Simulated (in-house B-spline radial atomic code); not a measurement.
# Ionising Th7+ with different functionals

Computed with an all-electron radial atomic-structure program (B-spline basis): scalar-relativistic (spin-free X2C) Hamiltonian, Fermi nucleus of rms radius 5.7848 fm, spin-polarised at highest spin, spherical fractional occupations for the functionals, and exact exchange of hybrids averaged over the configuration. The ionisation energy is the difference of two self-consistent energies, [Xe] 4f14 5d10 6s2 6p3 → [Xe] 4f14 5d10 6s2 6p2, without Breit or QED terms; ε is the level of the shell that loses the electron (its least bound occupied spin orbital). There is no spin-orbit coupling in this Hamiltonian.

```csv
method,rung,ΔSCF (eV),-ε(6p) (eV)
PBE0,global hybrid,?,?
B3LYP,global hybrid,100.48,95.34
TPSSh,global hybrid,100.47,94.79
BHandHLYP,global hybrid,100.46,97.35
r2SCAN0,global hybrid,100.96,96.29
B97-1,global hybrid,?,?
HSE06,range-separated hybrid,100.48,95.34
wB97X,range-separated hybrid,100.08,98.05
CAM-B3LYP,range-separated hybrid,100.46,97.17
LC-wPBE,range-separated hybrid,100.50,98.80
```

(1) What does B97-1 give?

(2) What does PBE0 give?

(3) Among the functionals, which spreads more, the ΔSCF values or the orbital energies?

(4) How do they compare with the NIST value?

## Answers

(1) ΔSCF 100.38 eV, and -ε(6p) = 95.40 eV.

(2) ΔSCF 100.57 eV, and -ε(6p) = 95.85 eV.

(3) The orbital energies: ΔSCF values span about 0.87 eV and the orbital energies 4.01 eV; here energy differences depend much less on the functional than eigenvalues do.

(4) NIST lists 95 eV ± 2.1 (tabulated theory, ground level to ground level). Errors run from +5.08 to +5.96 eV. The correlated functionals all miss on the same side by more than they spread, so the cause is common to them (spin-orbit coupling, Breit-QED terms, multiplet and fine-structure energies, or a listed next ion that isn't the cheapest removal here) and closeness doesn't rank the functionals.

Time and hardware: 10 timed runs behind this took 1.1 to 5.7 s of wall time each (median 1.5 s), on one thread (processor not recorded).
